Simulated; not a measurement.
Species: Bk XLIV. Configuration: [Kr] 4d10 4f8 (the NIST ground configuration).

Method: scalar-relativistic Kohn-Sham, LDA (Slater exchange, VWN5 correlation), spin-polarised, spherical densities, finite nucleus; open shells are filled with parallel spins first (spin-orbit coupling, left out, can overturn this in heavy ions); Fermi nuclear charge, rms radius 5.82 fm (estimated from 0.836 A^(1/3) + 0.57 fm); computed with a radial shooting solver on a logarithmic mesh with Libxc functionals.

Energy parts (eV):
| part | energy |
|---|---|
| total | -841876.27 |
| kinetic | 1017531.94 |
| electron-nucleus | -2056738.79 |
| Hartree | 209107.91 |
| exchange-correlation | -11777.32 |

Orbitals (lengths in bohr, moments of r in powers of bohr; <r^-3> diverges for s and p1/2; r(90%) holds 90 % of the orbital's charge):
1s up: occ. 1; eigenvalue (eV) -133721.4; r(90%) 0.0235; <1/r> 135.1
1s down: occ. 1; eigenvalue (eV) -133721.5; r(90%) 0.0235; <1/r> 135.1
2s up: occ. 1; eigenvalue (eV) -26936.48; r(90%) 0.0828; <1/r> 31.91
2s down: occ. 1; eigenvalue (eV) -26935.87; r(90%) 0.0828; <1/r> 31.91
2p up: occ. 3; eigenvalue (eV) -22283.18; r(90%) 0.0819; <r^-3> 59680; <1/r> 25.86
2p down: occ. 3; eigenvalue (eV) -22282.61; r(90%) 0.0819; <r^-3> 59690; <1/r> 25.86
3s up: occ. 1; eigenvalue (eV) -8186.498; r(90%) 0.200; <1/r> 11.74
3s down: occ. 1; eigenvalue (eV) -8176.797; r(90%) 0.200; <1/r> 11.75
3p up: occ. 3; eigenvalue (eV) -6907.142; r(90%) 0.211; <r^-3> 14900; <1/r> 10.06
3p down: occ. 3; eigenvalue (eV) -6896.788; r(90%) 0.211; <r^-3> 14940; <1/r> 10.07
3d up: occ. 5; eigenvalue (eV) -5889.697; r(90%) 0.199; <r^-3> 1576; <1/r> 9.274
3d down: occ. 5; eigenvalue (eV) -5881.420; r(90%) 0.199; <r^-3> 1580; <1/r> 9.283
4s up: occ. 1; eigenvalue (eV) -3300.842; r(90%) 0.406; <1/r> 5.330
4s down: occ. 1; eigenvalue (eV) -3287.397; r(90%) 0.406; <1/r> 5.320
4p up: occ. 3; eigenvalue (eV) -2863.381; r(90%) 0.438; <r^-3> 4448; <1/r> 4.677
4p down: occ. 3; eigenvalue (eV) -2850.981; r(90%) 0.438; <r^-3> 4427; <1/r> 4.667
4d up: occ. 5; eigenvalue (eV) -2467.526; r(90%) 0.452; <r^-3> 450.1; <1/r> 4.288
4d down: occ. 5; eigenvalue (eV) -2455.281; r(90%) 0.453; <r^-3> 447.4; <1/r> 4.277
4f up: occ. 7; eigenvalue (eV) -2083.960; r(90%) 0.435; <r^-3> 108.8; <1/r> 4.003
4f down: occ. 1; eigenvalue (eV) -2069.657; r(90%) 0.436; <r^-3> 108.4; <1/r> 3.995

The highest occupied level is 4f down at -2069.7 eV. Summed over all electrons, <r^2> = 3.081 bohr^2, which gives a Langevin (diamagnetic) susceptibility term of -2.44 x 10^-6 cm^3/mol. Spin moment in Bohr magnetons: 6. The density falls to 0.001 e/bohr^3 at r = 0.93 bohr. The electron density at the nucleus is 1.048e+07 e/bohr^3 (large components only). For comparison, the ionisation energy in NIST's Atomic Spectra Database is 2050 eV (theoretical). In exact Kohn-Sham theory the highest level is minus the ionisation energy, but local and semilocal functionals leave it too shallow, through self-interaction and a potential that decays too fast; potentials with the right tail come closer. The spin density at the nucleus is -170.1 e/bohr^3 (1s -0.1, 2s -50.4, 3s -300.8, 4s 181.1).

The run behind this took 0.21 s (wall time) on one thread (processor not recorded).
